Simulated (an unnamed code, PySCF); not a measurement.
Mean bond length (Å) of eight silicon and germanium compounds: PBE-D3(BJ) beside ωB97X-D3(BJ), computed with the unnamed code and PySCF for isolated molecules in the bases named; differences from unrounded values. The eight are the first of their class met in an unordered collection, after screening for sound electronic states; none was chosen by its value. Each level has its own optimised geometry.

```
molecule                                    basis  ωB97X-D3(BJ)  PBE-D3(BJ)  difference
---------------------------------------  --------  ------------  ----------  ----------
FH₅SSi₂, SMILES F[SiH2]S[SiH3]           def2-SVP         1.666       1.682       0.016
FGeH5SSi, SMILES F[SiH2][S][GeH3]        def2-SVP         1.693       1.711       0.018
C3H9ClOSi, SMILES OCCC[SiH2]Cl           def2-SVP         1.357       1.366       0.010
C2H7NSi2, SMILES [SiH3][C@H]1N=C[SiH2]1  def2-SVP         1.511       1.523       0.013
C3H8OSi, SMILES C=C[SiH2]OC              def2-SVP         1.323       1.332       0.010
C2H6FNOSi, SMILES C1[Si](CO1)(F)N        def2-SVP         1.370       1.381       0.011
C₃H₆OSi, SMILES C=CC(=O)[SiH3]           def2-SVP         1.374       1.385       0.010
C₄H₁₂Si₂, SMILES C1C[SiH2]C[SiH2]C1      def2-SVP         1.413       1.423       0.010
```

PBE-D3(BJ) lies below ωB97X-D3(BJ) in 0 and above it in 8 of the eight; the mean signed difference is 0.012 and the largest 0.018 Å.
